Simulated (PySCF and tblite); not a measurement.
The numbers below are computed, except where a source is named.
C₆H₆N₂S, numbered as in [NH2:1][C:2](=[S:3])[c:4]1[cH:5][cH:6][cH:7][n:8][cH:9]1.

Conformers came from 90 starts (ETKDG and KDG, MMFF94s, GFN2-xTB); geometries are GFN2-xTB. Free energies are PBE0-D3(BJ)/def2-SVP (IEF-PCM, chloroform) single points with GFN2-xTB rigid-rotor and vibrational terms (modes under about 100 cm⁻¹ blended into free rotors). Symmetry numbers and mirror images are counted. Conformers within 3 kcal/mol (GFN2-xTB free energy) were kept, 10 at most. GIAO shieldings: mPW1PW91/pcSseg-1 (IEF-PCM, chloroform). Shifts are against TMS (¹H), TMS (¹³C) at the same level. (PySCF 2.14, tblite 0.8.)

Question: Predict the averaged NMR shifts at 298.15 K.

Answer: ¹H: 9.25 (H9, 1H), 9.07 (H7, 1H), 8.76 (H5, 1H), 7.74 (H6, 1H) ppm. ¹³C: 208.9 (C2), 160.5 (C7), 152.9 (C9), 145.7 (C5), 136.8 (C4), 129.7 (C6) ppm.

Question: How do the conformers differ?

Answer: Torsions listed: H1–N1–C2–S3, S3–C2–C4–C5. Of a mirror pair one member is shown.
```json
{"conformer": "1", "shape": "-174°, 27°", "weight %": "68.9"}
{"conformer": "2", "shape": "171°, 149°", "weight %": "31.1"}
```

| signal | 1 | 2 | average |
| --- | --- | --- | --- |
| H5 | 9.05 | 8.12 | 8.76 |
| H6 | 7.77 | 7.66 | 7.74 |
| H7 | 9.07 | 9.07 | 9.07 |
| H9 | 9.06 | 9.69 | 9.25 |
| C2 | 208.7 | 209.4 | 208.9 |
| C4 | 136.9 | 136.8 | 136.8 |
| C5 | 149.3 | 137.6 | 145.7 |
| C6 | 130.1 | 128.8 | 129.7 |
| C7 | 160.6 | 160.3 | 160.5 |
| C9 | 149.6 | 160.4 | 152.9 |

Question: Which signal moves most, for its nucleus, between 150 and 400 K through the change of populations alone?

Answer: H5: 8.89 ppm at 150 K, 8.84 ppm at 200 K, 8.79 ppm at 250 K, 8.76 ppm at 298.15 K, 8.72 ppm at 400 K.

Rotation about the C–N or B–N bond may be slow on the NMR time scale, and the averages treat it as fast. H on N, O and S are left out: they exchange, and hydrogen bonds move them by several ppm. Shifts are unscaled: against experiment ¹³C can be off by 15 ppm or more and ¹H by 0.8 ppm.

Time and hardware: the calculation behind this (15 atoms in its input) took 77 s of wall time on one thread of Intel Xeon at 2.6 GHz. The host was shared with other jobs, which can slow a run.
